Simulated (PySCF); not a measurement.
Several orderings of computed values.

Species are written as SMILES; each is one conformer at its optimised geometry, gas phase, non-relativistic unless stated. Electronic properties by PySCF.

The conformers computed, where there is a choice (atom-mapped SMILES and torsion angles):
- `[CH3:1][S:2][SiH2:3][S:4][C:5](=[C:6]=[O:7])[CH:8]=[O:9]`: C1–S2–Si3–S4 -179°, S2–Si3–S4–C5 180°, Si3–S4–C5–C6 180°, S4–C5–C8–O9 0°
- `[CH3:1][SiH2:2][CH2:3][C@H:4]([CH2:5][F:6])[SiH2:7][Cl:8]`: C1–Si2–C3–C4 -178°, Si2–C3–C4–C5 -71°, C3–C4–C5–F6 -68°, C3–C4–Si7–Cl8 -67°
- `[CH:1]#[C:2][SiH2:3][S:4][Si@@H:5]([CH3:6])[CH2:7][O:8][SiH3:9]`: C2–Si3–S4–Si5 -164°, Si3–S4–Si5–C6 -165°, S4–Si5–C7–O8 59°, Si5–C7–O8–Si9 160°
- `[CH:1]#[C:2][C:3]1([Si@@H:4]([F:5])[NH:6][SiH3:7])[CH2:8][CH2:9]1`: C2–C3–Si4–F5 164°, C3–Si4–N6–Si7 50°
- `[F:1][CH2:2][C:3]1=[CH:4][Si@@H:5]([NH:6][SiH3:7])[CH:8]=[CH:9]1`: F1–C2–C3–C4 1°, C4–Si5–N6–Si7 -85°
- `[SiH3:1][CH2:2][CH2:3][Si@@H:4]([Cl:5])[P:6]([SiH3:7])[SiH3:8]`: Si1–C2–C3–Si4 180°, C2–C3–Si4–Cl5 58°, C3–Si4–P6–Si7 173°
- `[F:1][C:2]([F:3])=[C:4]([F:5])[CH2:6][SiH2:7][CH:8]1[CH2:9][CH2:10]1`: C2–C4–C6–Si7 99°, C4–C6–Si7–C8 -58°, C6–Si7–C8–C9 158°
- `[OH:1][CH2:2][C-:3]1[CH:4][CH:5]=[CH:6][CH:7]=[C:8]1[F:9]`: O1–C2–C3–C4 85°, H–O1–C2–C3 35°
- `[CH2:1]=[CH:2]/[C:3]([CH3:4])=[CH:5]\[S:6][CH3:7]`: C1–C2–C3–C4 0°, C3–C5–S6–C7 180°
- `[CH3:1][Si@@H:2]([SiH3:3])[CH2:4][O:5][CH2:6][CH:7]([Cl:8])[Cl:9]`: C1–Si2–C4–O5 -157°, Si2–C4–O5–C6 179°, C4–O5–C6–C7 -84°, O5–C6–C7–Cl8 -153°

The conformers of `C=N[C@@H]1[SiH2]C=C[SiH2][C@@H]1F` and `[H]/N=C\[C@@H]1[SiH2]C=C[SiH2][C@@H]1F` aren't listed.

Question: Rank by HOMO energy, highest first (PBE0/pcSseg-1 at GFN2-xTB geometries).
A. `FCC1=C[Si@@H](N[SiH3])C=C1`
B. `[SiH3]CC[Si@@H](Cl)P([SiH3])[SiH3]`
C. `CS[SiH2]SC(=C=O)C=O`
D. `C#C[SiH2]S[Si@@H](C)CO[SiH3]`
E. `C=N[C@@H]1[SiH2]C=C[SiH2][C@@H]1F`
F. `C[SiH2]C[C@H](CF)[SiH2]Cl`
G. `[SiH3]N[Si@@H](C1(C#C)CC1)F`

Answer: C (-6.21 eV), A (-6.70 eV), D (-7.10 eV), B (-7.23 eV), G (-7.34 eV), E (-7.54 eV), F (-7.96 eV).

Question: Rank by dipole moment, lowest first (PBE0/pcSseg-1 at GFN2-xTB geometries).
A. `C[SiH2]C[C@H](CF)[SiH2]Cl`
B. `C#CC1([Si@@H](F)N[SiH3])CC1`
C. `C#C[SiH2]S[Si@@H](C)CO[SiH3]`
D. `FC(F)=C(F)C[SiH2]C1CC1`
E. `[SiH3]CC[Si@@H](Cl)P([SiH3])[SiH3]`
F. `CS[SiH2]SC(=C=O)C=O`

Answer: B (0.95 D), A (1.42 D), E (1.73 D), D (1.94 D), C (2.51 D), F (4.52 D).

By how much do the two ends of that ranking differ?

By 3.57 D, between `CS[SiH2]SC(=C=O)C=O` and `C#CC1([Si@@H](F)N[SiH3])CC1`.

Question: Rank by smallest rotational constant, lowest first (GFN2-xTB).
A. `C1=CC=C(F)[C-]([CH]1)CO` [radical]
B. `[SiH3]CC[Si@@H](Cl)P([SiH3])[SiH3]`
C. `FC(F)=C(F)C[SiH2]C1CC1`
D. `C[SiH2]C[C@H](CF)[SiH2]Cl`
E. `C[C]1SCCS1` [radical]
F. `C#C[SiH2]S[Si@@H](C)CO[SiH3]`
G. `C=C/C(C)=C\SC`

Answer: B (0.282 GHz), F (0.366 GHz), D (0.466 GHz), C (0.647 GHz), G (0.919 GHz), A (0.982 GHz), E (1.517 GHz).

By how much do the two ends of that ranking differ?

By 1.235 GHz, between `C[C]1SCCS1` [doublet state] and `[SiH3]CC[Si@@H](Cl)P([SiH3])[SiH3]`.

Question: Rank by HOMO–LUMO gap, highest first (PBE0/pcSseg-1 at GFN2-xTB geometries).
A. `C[Si@@H]([SiH3])COCC(Cl)Cl`
B. `CS[SiH2]SC(=C=O)C=O`
C. `FC(=C(C[SiH2]C1CC1)F)F`
D. `FCC1=C[Si@@H](N[SiH3])C=C1`
E. `FC[C@@H](C[SiH2]C)[SiH2]Cl`
F. `C#C[SiH2]S[Si@@H](C)CO[SiH3]`
G. `[SiH3]CC[Si@@H](Cl)P([SiH3])[SiH3]`
H. `[H]/N=C\[C@@H]1[SiH2]C=C[SiH2][C@@H]1F`

Answer: E (8.43 eV), A (7.85 eV), C (7.38 eV), G (6.92 eV), F (6.76 eV), H (6.13 eV), D (5.07 eV), B (3.37 eV).

Give the two extremes of that set in kcal/mol.

`CS[SiH2]SC(=C=O)C=O`: 78 kcal/mol; `C[SiH2]C[C@H](CF)[SiH2]Cl`: 194 kcal/mol.

Time and hardware: 13 timed runs behind this (inputs of 13 to 22 atoms) needed 44 s to 1.9 min of wall time each (median 76 s), on one thread of various Arm Neoverse processors. The hosts were shared with other jobs.
